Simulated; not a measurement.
Exchange energies: the exact (Fock) value of the Kohn-Sham orbitals and density-functional approximations, as 100 (|E| - |E exact|)/|E exact|, negative where the magnitude is too small. Species: Te4+ [Kr] 4d10 5s2; Mg [Ne] 3s2; Ac+ [Rn] 7s2; Ar [Ar]. Calculated with a radial shooting solver on a logarithmic mesh with Libxc functionals: non-relativistic Kohn-Sham, exchange-only PBE, spin-polarised, spherical densities, point nucleus. Every spin shell is full or empty, so the densities are truly spherical. Functionals are evaluated on that one density, not self-consistently.

| functional | Te4+ | Mg | Ac+ | Ar |
|---|---|---|---|---|
| exact (hartree) | -167.566 | -15.9362 | -408.135 | -30.1159 |
| LDA | -4.80 | -8.51 | -3.67 | -7.60 |
| PBEsol | -2.24 | -3.56 | -1.76 | -3.36 |
| RPBE | -0.23 | +0.34 | -0.27 | -0.03 |
| PW91 | -0.01 | +0.06 | +0.01 | -0.11 |
| B86b | 0.00 | +0.32 | -0.04 | +0.08 |
| G96 | +0.35 | +0.20 | +0.43 | +0.09 |
| APBE | +0.31 | +0.88 | +0.19 | +0.57 |
| TPSS | -0.30 | +0.47 | -0.49 | +0.19 |
| MS2 | -0.59 | +0.37 | -0.71 | +0.04 |
| TASK | -2.21 | -2.91 | -1.80 | -2.93 |
| MVS | +0.07 | -0.10 | +0.02 | -0.16 |

Timing: 4 timed runs behind this needed 0.18 to 0.45 s of wall time each, on one thread (processor not recorded).
